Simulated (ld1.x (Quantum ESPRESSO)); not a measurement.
Tl: ultrasoft pseudisation with LDA (PZ), fully relativistic reference atom.

ld1.x (Quantum ESPRESSO) 7.5 was run on this input:

```
&input
   title='Tl', zed=81., rel=2, dft='PZ', iswitch=3,
   config='[Xe] 4f14 5d10 6s1 6p0 6d-2', rel_dist='average',
   nld=5, rlderiv=2.90, eminld=-4.0, emaxld=5.0, deld=0.02
 /
 &inputp
   pseudotype=3, tm=.true., lloc=-2, rcloc=1.80,
   nlcc=.false.,
   which_augfun='PSQ', rmatch_augfun=1.10,
   file_pseudopw='Tl.UPF', file_wfcaegen='ae.wfc', file_wfcncgen='nc.wfc', file_beta='beta', file_chi='chi', file_wfcusgen='us.wfc'
 /
6
6S  1  0   1.00   0.00  1.50  1.95  0.0
6S  1  0   0.00   0.35  1.50  1.95  0.0
6P  2  1   0.00   0.00  2.10  2.65  0.0
6P  2  1   0.00  -0.65  2.10  2.65  0.0
6D  3  2  -2.00   0.30  1.60  2.05  0.0
6D  3  2  -2.00   1.55  1.60  2.05  0.0
 &test
   configts(1)='6s1 6p0'
 /
```

Command:

```bash
ld1.x < Tl.in > Tl.out
```

Output (shortened: banner, matrices, multipoles, cross overlaps and the repeated all-electron block are left out):

```
[... start of the log left out ...]

     --------------------- Generating US pseudopotential ---------------------

      Generating local potential from pseudized AE potential:
      Matching radius rcloc =   1.8000
      Enforcing V''(0)=0 (lloc=-2)

      Local pseudo, rcloc= 1.787 Estimated cut-off energy=    10.04 Ry

     Fully relativistic calculation: |psi|^2

     Wfc 6S LC norm =  0.99989572 SC norm =  0.00010272 missing  0.00000156

     Wfc 6P LC norm =  0.99992726 SC norm =  0.00007228 missing  0.00000046

     Wfc 6P LC norm =  0.99993867 SC norm =  0.00005698 missing  0.00000435
      Wfc-us  6S rcutus= 1.926  Estimated cut-off energy=    11.75 Ry
      Wfc-us  6S rcutus= 1.926  Estimated cut-off energy=    15.02 Ry
      Wfc-us  6P rcutus= 2.666  Estimated cut-off energy=    10.90 Ry
      Wfc-us  6P rcutus= 2.666  Estimated cut-off energy=    10.63 Ry
      Wfc-us  6P rcutus= 2.666  Estimated cut-off energy=    12.42 Ry
      Wfc-us  6P rcutus= 2.666  Estimated cut-off energy=    11.50 Ry
      Wfc-us  6D rcutus= 2.025  Estimated cut-off energy=    52.29 Ry
      Wfc-us  6D rcutus= 2.025  Estimated cut-off energy=    51.73 Ry
      Wfc-us  6D rcutus= 2.025  Estimated cut-off energy=    24.84 Ry
      Wfc-us  6D rcutus= 2.025  Estimated cut-off energy=    24.45 Ry

     Q pseudized with Bessel functions
     Expected ecutrho=     310.3806 due to l1=  2   l2=  2

 %%%%%%%%%%%%%%%%%%%%%%%%%%%%%%%%%%%%%%%%%%%%%%%%%%%%%%%%%%%%%%%%%%%%%%%%%%%%%%
     Error in routine chargeps (1):
     negative rho
 %%%%%%%%%%%%%%%%%%%%%%%%%%%%%%%%%%%%%%%%%%%%%%%%%%%%%%%%%%%%%%%%%%%%%%%%%%%%%%

     stopping ...
```

The run stopped because the spherical valence density built from the smooth waves and the augmentation charge turned negative at some radius.

The run took about 0.19 s on one core of a shared server CPU.
